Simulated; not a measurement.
N$_{2}$O, triplet, geometry from GFN2-xTB (a higher spin typed on purpose: for a closed-shell molecule this is an excited state). Base run: R2SCAN/pcseg-1.

The input:
Input:
```yaml
crystal:
  periodic: [false, false, false]
  atoms:
    - {symbol: N, position_ang: [-1.11207951, 0.18770142, -0.08796653]}
    - {symbol: N, position_ang: [-0.06669695, -0.37241031, 0.09662560]}
    - {symbol: O, position_ang: [1.03142941, 0.16162027, -0.00757669]}
basis:
  gaussian:
    orbitals: pcseg-1.json
hamiltonian:
  xc: r2scan
magnetization: {spin_polarized: true, initial_magnetization: 2}
```
The basis file holds pcseg-1 in the JSON format of the Basis Set Exchange.

The base run was repeated with changes; each row names its change, and settings that it needs were set with it.

```csv
change,ΔE vs base (mEh)
base,0.000
occupation = up:A':10 A'':2 down:A':8 A'':2,0.000
symmetry_tolerance_ang = 0.01,0.000
occupation = up:A':11 A'':1 down:A':8 A'':2,500.6
occupation = up:A':9 A'':3 down:A':8 A'':2,133.0
```
